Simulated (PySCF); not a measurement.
Ranking problems on computed properties.

All species are isolated and taken at one optimised geometry, non-relativistic unless stated. Electronic properties by PySCF.

Dipoles, sizes and rotational constants follow the conformer. The torsions of the flexible species, by atom-mapped SMILES:
- `[CH3:1][CH2:2][c:3]1[cH:4][c:5]([F:6])[c:7]([F:8])[p:9]1[CH2:10][CH3:11]`: C1–C2–C3–C4 108°, C7–P9–C10–C11 -76°
- `[CH3:1][S:2][c:3]1[cH:4][n:5][n:6]([SiH:7]([CH3:8])[CH3:9])[n:10]1`: C1–S2–C3–C4 180°, N5–N6–Si7–C8 60°
- `[CH2:1]=[C:2]([CH3:3])[SiH2:4][C:5]([F:6])=[C:7]=[O:8]`: C1–C2–Si4–C5 18°, C2–Si4–C5–F6 -150°
- `[CH3:1][CH2:2][O:3][CH2:4][CH3:5]`: C1–C2–O3–C4 180°, C2–O3–C4–C5 180°
- `[CH3:1][C:2]#[C:3][Si:4]([OH:5])([OH:6])[CH:7]1[CH2:8][CH2:9]1`: C3–Si4–C7–C8 131°, H–O5–Si4–C3 -60°, H–O6–Si4–C3 -87°
- `[CH3:1][CH2:2][c:3]1[c:4]([F:5])[cH:6][c:7]([F:8])[p:9]1[CH2:10][CH3:11]`: C1–C2–C3–C4 -102°, C7–P9–C10–C11 78°
- `[OH:1][CH2:2][P@@H:3](=[S:4])[c:5]1[cH:6][cH:7][s:8][cH:9]1`: O1–C2–P3–S4 55°, C2–P3–C5–C6 61°, H–O1–C2–P3 -53°
- `[O:1]=[S:2](=[O:3])([CH:4]1[CH2:5][CH2:6][CH2:7]1)[C:8]([F:9])([F:10])[F:11]`: O1–S2–C4–C5 72°, O1–S2–C8–F9 69°
- `[CH:1]#[C:2][c:3]1[cH:4][cH:5][c:6]([CH2:7][SiH3:8])[cH:9][cH:10]1`: C5–C6–C7–Si8 -89°

The conformers of `CN[C@H]1CC[S@](=O)CC1` aren't listed.

(1) Rank by HOMO–LUMO gap, lowest first (PBE0/pcSseg-1 at GFN2-xTB geometries).
A. `FC1=C[SiH2]OC=CC1`
B. `CCc1cc(F)c(F)p1CC`
C. `CSc1cnn([SiH](C)C)n1`
D. `C1C[S@](=O)CC[C@H]1NC`

(2) Rank by dipole moment, highest first (PBE0/pcSseg-1 at GFN2-xTB geometries).
A. `CCOCC`
B. `CCc1cc(F)c(F)p1CC`
C. `C=C(C)[SiH2]C(F)=C=O`
D. `CC#C[Si](O)(O)C1CC1`
E. `OC[P@@H](=S)c1ccsc1`
F. `CCC1=C(F)C=C(F)P1CC`

(3) Give the two extremes of that set in atomic units.

(4) Rank by HOMO energy, lowest first (PBE0/pcSseg-1 at GFN2-xTB geometries).
A. `CSC1=NN([SiH](C)C)N=C1`
B. `O[Si](C#CC)(C1CC1)O`
C. `O=S(=O)(C1CCC1)C(F)(F)F`
D. `OC[P@@H](=S)c1ccsc1`
E. `CCOCC`
F. `C(c1ccc(C[SiH3])cc1)#C`
G. `CC(F)(F)Cl`

(5) By how much do the two ends of that ranking differ?

(6) Rank by smallest rotational constant, highest first (GFN2-xTB).
A. `CCOCC`
B. `CC(F)(F)Cl`
C. `CC#C[Si](O)(O)C1CC1`
D. `c1(cscc1)[P@@H](CO)=S`
E. `Fc1p(CC)c(CC)cc1F`
F. `C=C(C)[SiH2]C(F)=C=O`
G. `FC1=C[SiH2]OC=CC1`

## Answers

(1) B (5.18 eV), C (6.07 eV), A (6.42 eV), D (7.42 eV).

(2) E (4.29 D), B (3.31 D), D (2.28 D), C (2.11 D), F (1.83 D), A (1.16 D).

(3) `CCOCC`: 0.46 au; `OC[P@@H](=S)c1ccsc1`: 1.69 au.

(4) G (-9.37 eV), C (-8.72 eV), B (-7.55 eV), E (-7.26 eV), D (-6.81 eV), F (-6.58 eV), A (-6.21 eV).

(5) By 3.16 eV, between `CSc1cnn([SiH](C)C)n1` and `CC(F)(F)Cl`.

(6) B (3.115 GHz), A (2.105 GHz), G (1.081 GHz), F (0.850 GHz), C (0.694 GHz), E (0.538 GHz), D (0.476 GHz).

Timing: 12 timed runs behind this (PBE0/pcSseg-1 NMR shielding; inputs of 8 to 22 atoms) took 4.9 s to 2.6 min of wall time each (median 63 s), on one thread of various Arm Neoverse and Intel Xeon processors (where recorded). Some hosts were shared, so the times are rough.
